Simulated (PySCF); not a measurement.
Al(H)3(OMe2) (C2H9AlO), SMILES O(C)C.[AlH3] (of its parts, which are bonded in the computed structure), neutral, multiplicity 1. Coordinates come from a PBE-D3(BJ)/def2-SVP optimisation.

All values below come from PBE-D3(BJ)/def2-SVP (PySCF).

Harmonic wavenumbers (cm⁻¹): 88, 108, 198, 210, 239, 297, 452, 497, 501, 738, 746, 753, 913, 1070, 1118, 1140, 1157, 1227, 1386, 1405, 1406, 1413, 1420, 1439, 1803, 1822, 1827, 2954, 2959, 3046, 3051, 3106, 3107. Rotational constants (GHz): 8.217, 3.821, 2.850; symmetry number 1.

### Question
Work out the zero-point energy and the ideal-gas rigid-rotor harmonic-oscillator thermochemistry at 298.15 K and 1 atm.

### Answer
ZPE = ½ Σ hcν = ½ × 43596 cm⁻¹ = 260.76 kJ/mol. H − E(el) = 283.06 kJ/mol. Entropy in J/(mol K): translation 162.77, rotation 107.48, vibration 74.70, total 344.95. G − E(el) = 180.22 kJ/mol. Cp = 114.98 J/(mol K). Modes under 150 cm⁻¹ make the vibrational entropy uncertain.
